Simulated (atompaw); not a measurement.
PBEsol PAW (atompaw) dataset for radium, scalar-relativistic all-electron reference.

- Element: radium (Ra)
- Generator: atompaw 4.2.0.5
- Type: PAW
- Functional: PBEsol
- Relativity: scalar-relativistic
- Frozen core: [Xe] 4f14 5d10
- Valence charge: 10
- Reference configuration: 6s2 6p6 6d0 7s1.75 7p0.25
- Partial waves: 6s (bound): rc 2.20 bohr; 7s (bound): rc 3.00 bohr; 6p (bound): rc 3.00 bohr; 7p (bound): rc 3.00 bohr; 6d (bound, empty): rc 3.00 bohr; 6d channel at 0.25 Ry: rc 3.00 bohr; 5f channel at -0.1 Ry: rc 3.00 bohr; 5f channel at 0.65 Ry: rc 3.00 bohr
- Local potential: ultrasoft scheme with l = 4 at -0.5 Ry, radius 2.70 bohr
- Core correction: smooth core density matched at 2.15 bohr
- Augmentation charge: gaussian compensation charge, radius 2.20 bohr; PAW radius 3.00 bohr; waves and projectors: custom rrkj gramschmidtortho

All-electron outer shells of the reference configuration (PBEsol, scalar-relativistic, ld1.x):

```json
{"shell": "5p", "level (eV)": "-159.93", "outermost node (bohr)": "0.43", "outermost maximum (bohr)": "0.77"}
{"shell": "5d", "level (eV)": "-69.55", "outermost node (bohr)": "0.46", "outermost maximum (bohr)": "0.88"}
{"shell": "6s", "level (eV)": "-35.39", "outermost node (bohr)": "0.86", "outermost maximum (bohr)": "1.51"}
{"shell": "6p", "level (eV)": "-16.96", "outermost node (bohr)": "0.98", "outermost maximum (bohr)": "1.84"}
{"shell": "7s", "level (eV)": "-3.51", "outermost node (bohr)": "2.00", "outermost maximum (bohr)": "4.05"}
{"shell": "6d", "level (eV)": "-1.56", "outermost node (bohr)": "1.22", "outermost maximum (bohr)": "3.00"}
{"shell": "7p", "level (eV)": "-1.16", "outermost node (bohr)": "2.56", "outermost maximum (bohr)": "5.67"}
```

(1) Estimate the cutoffs (Ry, on a coarse ladder) from which the occupation-weighted sum of valence levels, in a spherical-Bessel basis at the reference potential, stays within 10 and 1 mRy of its value at 400 Ry.

(2) Does the potential have ghost states?

(3) Is the overlap operator S = 1 + Σ q|β⟩⟨β| positive definite (Bessel basis up to 400 Ry)?

## Answers

(1) 10 Ry and 15 Ry.

(2) No extra level below or beside the all-electron valence levels (s, p, d, f tested).

(3) Yes: its lowest eigenvalue is 0.07 (p channel).

The atompaw run behind this took 12 s of wall time on one thread (processor not recorded).
